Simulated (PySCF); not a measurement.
PySCF input file for GeOBr2, SMILES [O]=[Ge]([Br])[Br], PBE0/def2-TZVP. Coordinates come from a B3LYP-D3(BJ)/def2-SVP optimisation.

```python
import numpy as np
from pyscf import gto, scf, dft, lo
from pyscf.data import radii
from pyscf.prop.polarizability import rks as pol

mol = gto.M(
    atom='''
    Ge    0.00000000    0.00000000    0.73547226
    O     0.00000000    0.00000000    2.37004493
    Br    0.00000000    1.86037616   -0.60707817
    Br    0.00000000   -1.86037616   -0.60707817
    ''',
    basis='def2-TZVP',
    charge=0,
    spin=0,
    symmetry=True,
    max_memory=1600,
    verbose=4,
)
mf = dft.RKS(mol, xc='pbe0').density_fit(auxbasis='def2-universal-jkfit')
mf.grids.level = 3
mf.conv_tol = 1e-10
mf.max_cycle = 100
mf.kernel()
mf.analyze()

# [left out here: the lines that compute and print the populations, bond orders and multipoles]
```

It prints:

```
PySCF version 2.14.0

[INPUT] verbose = 4
[INPUT] num. atoms = 4
[INPUT] num. electrons = 110
[INPUT] charge = 0
[INPUT] spin (= nelec alpha-beta = 2S) = 0
[INPUT] symmetry True subgroup None
[INPUT] Mole.unit = angstrom
[INPUT] Symbol           X                Y                Z      unit          X                Y                Z       unit  Magmom
[INPUT]  1 Ge     0.000000000000   0.000000000000   0.735472260000 AA    0.000000000000   0.000000000000   1.389841143615 Bohr   0.0
[INPUT]  2 O      0.000000000000   0.000000000000   2.370044930000 AA    0.000000000000   0.000000000000   4.478735820614 Bohr   0.0
[INPUT]  3 Br     0.000000000000   1.860376160000  -0.607078170000 AA    0.000000000000   3.515601431070  -1.147211477502 Bohr   0.0
[INPUT]  4 Br     0.000000000000  -1.860376160000  -0.607078170000 AA    0.000000000000  -3.515601431070  -1.147211477502 Bohr   0.0

nuclear repulsion = 858.185026608679
point group symmetry = C2v
symmetry origin: [ 0.0000000e+00  0.0000000e+00 -2.4051059e-09]
symmetry axis x: [-1. -0. -0.]
symmetry axis y: [0. 1. 0.]
symmetry axis z: [0. 0. 1.]
num. orbitals of irrep A1 = 67
num. orbitals of irrep A2 = 24
num. orbitals of irrep B1 = 34
num. orbitals of irrep B2 = 50
number of shells = 59
number of NR pGTOs = 352
number of NR cGTOs = 175
basis = def2-TZVP
ecp = {}


[settings echo left out]
init E= -7297.31248558776
HOMO (B2) = -0.32917067558371  LUMO (A1) = -0.137820698052678  gap/eV = 5.20690
cycle= 1 E= -7299.404618775  delta_E= -2.09  |g|= 1.32  |ddm|=  2.3
HOMO (B2) = -0.135205910722843  LUMO (A1) = -0.103250804604826  gap/eV = 0.86954
cycle= 2 E= -7295.21156187161  delta_E= 4.19  |g|=  3.9  |ddm|=  3.7
HOMO (B2) = -0.30418870414875  LUMO (A1) = -0.131503708089966  gap/eV = 4.69900
cycle= 3 E= -7299.59226323759  delta_E= -4.38  |g|= 0.664  |ddm|= 3.44
HOMO (B2) = -0.277757292877852  LUMO (A1) = -0.109478319158356  gap/eV = 4.57910
cycle= 4 E= -7299.67231958513  delta_E= -0.0801  |g|= 0.379  |ddm|= 0.725
[...]
MO #100 (A1 #40), energy= 1.09836229299828 occ= 0
MO #101 (B2 #30), energy= 1.13429397576476 occ= 0
MO #102 (A1 #41), energy= 1.27181055487247 occ= 0
MO #103 (B1 #20), energy= 1.32020063820612 occ= 0
MO #104 (A1 #42), energy= 1.32049626219967 occ= 0
MO #105 (A2 #13), energy= 1.33905440428278 occ= 0
MO #106 (B2 #31), energy= 1.34438432648611 occ= 0
MO #107 (A2 #14), energy= 1.3612393577379 occ= 0
MO #108 (B1 #21), energy= 1.37897562125353 occ= 0
MO #109 (B2 #32), energy= 1.39383351733882 occ= 0
MO #110 (A1 #43), energy= 1.40900004197198 occ= 0
MO #111 (A2 #15), energy= 1.48152777217147 occ= 0
MO #112 (B2 #33), energy= 1.48204961800054 occ= 0
MO #113 (A1 #44), energy= 1.49326837520748 occ= 0
MO #114 (A2 #16), energy= 1.49701000625389 occ= 0
MO #115 (B1 #22), energy= 1.49800218677248 occ= 0
MO #116 (A1 #45), energy= 1.49945562071634 occ= 0
MO #117 (B2 #34), energy= 1.50036081388595 occ= 0
MO #118 (B2 #35), energy= 1.55345813461233 occ= 0
MO #119 (A1 #46), energy= 1.57680886706185 occ= 0
MO #120 (B1 #23), energy= 1.57742245787887 occ= 0
MO #121 (A2 #17), energy= 1.58222938014836 occ= 0
MO #122 (B1 #24), energy= 1.58961869058027 occ= 0
MO #123 (A1 #47), energy= 1.60747419246861 occ= 0
MO #124 (B2 #36), energy= 1.6273289292206 occ= 0
MO #125 (A2 #18), energy= 1.64427438661471 occ= 0
MO #126 (A1 #48), energy= 1.65901937090229 occ= 0
MO #127 (B2 #37), energy= 1.69383526941598 occ= 0
MO #128 (B1 #25), energy= 1.76788433873663 occ= 0
MO #129 (A1 #49), energy= 1.7931788427266 occ= 0
MO #130 (B2 #38), energy= 1.81411937270059 occ= 0
MO #131 (A2 #19), energy= 1.85865568960196 occ= 0
MO #132 (A1 #50), energy= 1.89794014300006 occ= 0
MO #133 (A1 #51), energy= 1.90766324681129 occ= 0
MO #134 (B2 #39), energy= 2.03860957295048 occ= 0
MO #135 (B1 #26), energy= 2.05044985312722 occ= 0
MO #136 (A1 #52), energy= 2.07183828216942 occ= 0
MO #137 (B2 #40), energy= 2.1847003057539 occ= 0
MO #138 (B1 #27), energy= 2.58756066654676 occ= 0
MO #139 (A1 #53), energy= 2.5926973922311 occ= 0
MO #140 (A2 #20), energy= 2.64893299655526 occ= 0
MO #141 (B2 #41), energy= 2.69735283190433 occ= 0
MO #142 (A1 #54), energy= 2.7123183391572 occ= 0
MO #143 (B1 #28), energy= 2.80251415051963 occ= 0
MO #144 (B2 #42), energy= 2.95045193127815 occ= 0
MO #145 (A1 #55), energy= 3.04388465055473 occ= 0
MO #146 (A1 #56), energy= 3.53052945316834 occ= 0
MO #147 (B1 #29), energy= 3.71390647956131 occ= 0
MO #148 (B2 #43), energy= 3.94526398486439 occ= 0
MO #149 (A1 #57), energy= 3.97678741437425 occ= 0
MO #150 (B1 #30), energy= 3.97681707533311 occ= 0
MO #151 (A2 #21), energy= 3.99413391610784 occ= 0
MO #152 (B2 #44), energy= 4.00697032637898 occ= 0
MO #153 (A1 #58), energy= 4.00851237350021 occ= 0
MO #154 (B1 #31), energy= 4.06166574044669 occ= 0
MO #155 (A2 #22), energy= 4.06215100673404 occ= 0
MO #156 (A1 #59), energy= 4.12564748495485 occ= 0
MO #157 (B2 #45), energy= 4.14245764337101 occ= 0
MO #158 (A1 #60), energy= 4.60283258848786 occ= 0
MO #159 (B2 #46), energy= 4.65743403132415 occ= 0
MO #160 (B1 #32), energy= 5.16969576353114 occ= 0
MO #161 (B2 #47), energy= 5.17187470065412 occ= 0
MO #162 (A2 #23), energy= 5.20529410168331 occ= 0
MO #163 (A1 #61), energy= 5.21659976022913 occ= 0
MO #164 (B1 #33), energy= 5.26553731505775 occ= 0
MO #165 (B2 #48), energy= 5.3417481499331 occ= 0
MO #166 (A1 #62), energy= 5.44239221324939 occ= 0
MO #167 (A1 #63), energy= 5.82896964772166 occ= 0
MO #168 (A2 #24), energy= 6.30295537790563 occ= 0
MO #169 (A1 #64), energy= 6.31603424501544 occ= 0
MO #170 (B1 #34), energy= 6.59076651887367 occ= 0
MO #171 (B2 #49), energy= 6.63752399347853 occ= 0
MO #172 (A1 #65), energy= 6.89432291130652 occ= 0
MO #173 (B2 #50), energy= 7.43557688598971 occ= 0
MO #174 (A1 #66), energy= 7.51353782866091 occ= 0
MO #175 (A1 #67), energy= 43.6425200503908 occ= 0
 ** Mulliken pop on meta-lowdin orthogonal AOs  **
 ** Mulliken pop  **
pop of  0 Ge 1s           1.99998
pop of  0 Ge 2s           1.99969
pop of  0 Ge 3s           1.99895
pop of  0 Ge 4s           1.08475
pop of  0 Ge 5s           0.01005
pop of  0 Ge 6s           0.00114
pop of  0 Ge 2px          1.99995
pop of  0 Ge 2py          1.99995
pop of  0 Ge 2pz          1.99995
pop of  0 Ge 3px          1.99981
pop of  0 Ge 3py          1.99980
pop of  0 Ge 3pz          1.99981
pop of  0 Ge 4px          0.57002
pop of  0 Ge 4py          0.63727
pop of  0 Ge 4pz          0.59353
pop of  0 Ge 5px          0.00306
pop of  0 Ge 5py          0.01466
pop of  0 Ge 5pz          0.01963
pop of  0 Ge 6px          0.00019
pop of  0 Ge 6py          0.00062
pop of  0 Ge 6pz          0.00042
pop of  0 Ge 3dxy         1.99969
pop of  0 Ge 3dyz         1.99960
pop of  0 Ge 3dz^2        1.99800
pop of  0 Ge 3dxz         1.99956
pop of  0 Ge 3dx2-y2      1.99952
pop of  0 Ge 4dxy         0.00334
pop of  0 Ge 4dyz         0.01224
pop of  0 Ge 4dz^2        0.00368
pop of  0 Ge 4dxz         0.00877
pop of  0 Ge 4dx2-y2      0.00221
pop of  0 Ge 5dxy         0.00256
pop of  0 Ge 5dyz         0.00381
pop of  0 Ge 5dz^2        0.00234
pop of  0 Ge 5dxz         0.00492
pop of  0 Ge 5dx2-y2      0.00131
pop of  0 Ge 6dxy         0.00004
pop of  0 Ge 6dyz         0.00125
pop of  0 Ge 6dz^2        0.00032
pop of  0 Ge 6dxz         0.00018
pop of  0 Ge 6dx2-y2      0.00027
pop of  0 Ge 4f-3         0.00070
pop of  0 Ge 4f-2         0.00080
pop of  0 Ge 4f-1         0.00285
pop of  0 Ge 4f+0         0.00159
pop of  0 Ge 4f+1         0.00147
pop of  0 Ge 4f+2         0.00158
pop of  0 Ge 4f+3         0.00071
pop of  1 O 1s            1.99996
pop of  1 O 2s            1.80336
pop of  1 O 3s            0.00409
pop of  1 O 4s            0.00080
pop of  1 O 5s            0.00003
pop of  1 O 2px           1.60669
pop of  1 O 2py           1.79485
pop of  1 O 2pz           1.44052
pop of  1 O 3px           0.00159
pop of  1 O 3py           0.00355
pop of  1 O 3pz           0.00077
pop of  1 O 4px           0.00022
pop of  1 O 4py           0.00025
pop of  1 O 4pz           0.00073
pop of  1 O 3dxy          0.00001
pop of  1 O 3dyz          0.00316
pop of  1 O 3dz^2         0.00611
pop of  1 O 3dxz          0.00329
pop of  1 O 3dx2-y2       0.00001
pop of  1 O 4dxy          0.00000
pop of  1 O 4dyz          0.00032
pop of  1 O 4dz^2         0.00078
pop of  1 O 4dxz          0.00034
pop of  1 O 4dx2-y2       0.00000
pop of  1 O 4f-3          0.00000
pop of  1 O 4f-2          0.00000
pop of  1 O 4f-1          0.00014
pop of  1 O 4f+0          0.00029
pop of  1 O 4f+1          0.00014
pop of  1 O 4f+2          0.00000
pop of  1 O 4f+3          0.00000
pop of  2 Br 1s           1.99997
pop of  2 Br 2s           1.99930
pop of  2 Br 3s           1.99879
pop of  2 Br 4s           1.92094
pop of  2 Br 5s           0.00182
pop of  2 Br 6s           0.00185
pop of  2 Br 2px          1.99998
pop of  2 Br 2py          1.99998
pop of  2 Br 2pz          1.99998
pop of  2 Br 3px          1.99980
pop of  2 Br 3py          1.99973
pop of  2 Br 3pz          1.99978
pop of  2 Br 4px          1.89058
pop of  2 Br 4py          1.57076
pop of  2 Br 4pz          1.76063
pop of  2 Br 5px          0.00106
pop of  2 Br 5py          0.00269
pop of  2 Br 5pz          0.00194
pop of  2 Br 6px          0.00028
pop of  2 Br 6py          0.00057
pop of  2 Br 6pz          0.00057
pop of  2 Br 3dxy         1.99995
pop of  2 Br 3dyz         1.99994
pop of  2 Br 3dz^2        1.99995
pop of  2 Br 3dxz         1.99995
pop of  2 Br 3dx2-y2      1.99994
pop of  2 Br 4dxy         0.00258
pop of  2 Br 4dyz         0.00730
pop of  2 Br 4dz^2        0.00186
pop of  2 Br 4dxz         0.00115
pop of  2 Br 4dx2-y2      0.00367
pop of  2 Br 5dxy         0.00037
pop of  2 Br 5dyz         0.00035
pop of  2 Br 5dz^2        0.00029
pop of  2 Br 5dxz         0.00012
pop of  2 Br 5dx2-y2      0.00026
pop of  2 Br 6dxy         0.00001
pop of  2 Br 6dyz         0.00004
pop of  2 Br 6dz^2        0.00002
pop of  2 Br 6dxz         0.00001
pop of  2 Br 6dx2-y2      0.00003
pop of  2 Br 4f-3         0.00020
pop of  2 Br 4f-2         0.00028
pop of  2 Br 4f-1         0.00047
pop of  2 Br 4f+0         0.00024
pop of  2 Br 4f+1         0.00001
pop of  2 Br 4f+2         0.00054
pop of  2 Br 4f+3         0.00019
pop of  3 Br 1s           1.99997
pop of  3 Br 2s           1.99930
pop of  3 Br 3s           1.99879
pop of  3 Br 4s           1.92094
pop of  3 Br 5s           0.00182
pop of  3 Br 6s           0.00185
pop of  3 Br 2px          1.99998
pop of  3 Br 2py          1.99998
pop of  3 Br 2pz          1.99998
pop of  3 Br 3px          1.99980
pop of  3 Br 3py          1.99973
pop of  3 Br 3pz          1.99978
pop of  3 Br 4px          1.89058
pop of  3 Br 4py          1.57076
pop of  3 Br 4pz          1.76063
pop of  3 Br 5px          0.00106
pop of  3 Br 5py          0.00269
pop of  3 Br 5pz          0.00194
pop of  3 Br 6px          0.00028
pop of  3 Br 6py          0.00057
pop of  3 Br 6pz          0.00057
pop of  3 Br 3dxy         1.99995
pop of  3 Br 3dyz         1.99994
pop of  3 Br 3dz^2        1.99995
pop of  3 Br 3dxz         1.99995
pop of  3 Br 3dx2-y2      1.99994
pop of  3 Br 4dxy         0.00258
pop of  3 Br 4dyz         0.00730
pop of  3 Br 4dz^2        0.00186
pop of  3 Br 4dxz         0.00115
pop of  3 Br 4dx2-y2      0.00367
pop of  3 Br 5dxy         0.00037
pop of  3 Br 5dyz         0.00035
pop of  3 Br 5dz^2        0.00029
pop of  3 Br 5dxz         0.00012
pop of  3 Br 5dx2-y2      0.00026
pop of  3 Br 6dxy         0.00001
pop of  3 Br 6dyz         0.00004
pop of  3 Br 6dz^2        0.00002
pop of  3 Br 6dxz         0.00001
pop of  3 Br 6dx2-y2      0.00003
pop of  3 Br 4f-3         0.00020
pop of  3 Br 4f-2         0.00028
pop of  3 Br 4f-1         0.00047
pop of  3 Br 4f+0         0.00024
pop of  3 Br 4f+1         0.00001
pop of  3 Br 4f+2         0.00054
pop of  3 Br 4f+3         0.00019
 [note: PySCF takes these on meta-Lowdin orbitals]
 ** Mulliken atomic charges  **
charge of    0Ge =      1.01348
charge of    1O =     -0.67201
charge of    2Br =     -0.17073
charge of    3Br =     -0.17073
Dipole moment(X, Y, Z, Debye):  0.00000,  0.00000, -2.97805
Mulliken charges [ 0.8489 -0.4755 -0.1867 -0.1867] spin [0. 0. 0. 0.]
lowdin charges [-0.0153 -0.3024  0.1589  0.1589] spin [0. 0. 0. 0.]
meta_lowdin charges [ 1.0135 -0.672  -0.1707 -0.1707] spin [0. 0. 0. 0.]
IAO charges [ 1.0276 -0.6991 -0.1642 -0.1642] spin [0. 0. 0. 0.]
bond order Ge1-O2: Mayer 1.993, Wiberg (Lowdin) 2.486
bond order Ge1-Br3: Mayer 1.057, Wiberg (Lowdin) 1.712
bond order O2-Br3: Mayer 0.093, Wiberg (Lowdin) 0.128
bond order Ge1-Br4: Mayer 1.057, Wiberg (Lowdin) 1.712
bond order O2-Br4: Mayer 0.093, Wiberg (Lowdin) 0.128
bond order Br3-Br4: Mayer 0.069, Wiberg (Lowdin) 0.120
dipole / D [ 0.     -0.     -2.9781] traceless quadrupole (Buckingham) / D A [[  5.78    0.      0.   ]
 [  0.      6.084  -0.   ]
 [  0.     -0.    -11.864]]
ESP charges [ 0.4819 -0.4225 -0.0297 -0.0297]
Isotropic polarizability 70.7685237995
Polarizability anisotropy 40.1025997852
```

The calculation finished and met its thresholds.
